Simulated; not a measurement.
The gradient vanishes at this geometry of GeCl4 (point group D4h).

```xyz
5

Ge     0.0000     0.0000     0.0000
Cl     2.2006     0.0000     0.0000
Cl     0.0000     2.2006     0.0000
Cl    -2.2006     0.0000     0.0000
Cl     0.0000    -2.2006     0.0000
```
Charge 0, spin multiplicity 1.

### Question
Minimum or saddle, according to PBE/def2-TZVP, restricted?

### Answer
First-order saddle, 105i cm⁻¹. Modes (cm⁻¹): 105i, 172, 202, 202, 224, 278 (the lowest ones). The lowest imaginary mode moves mainly Cl2, Cl3, Cl4, Cl5. Stepping along it and relaxing lowers the energy by 47.3 kcal/mol: the bonds are kept, in a shape that is tetrahedral (that point against this one: Cl–Ge 2.14 against 2.20 Å; sorted bond angles differing by up to 71°), and the point group is then Td (minimum).
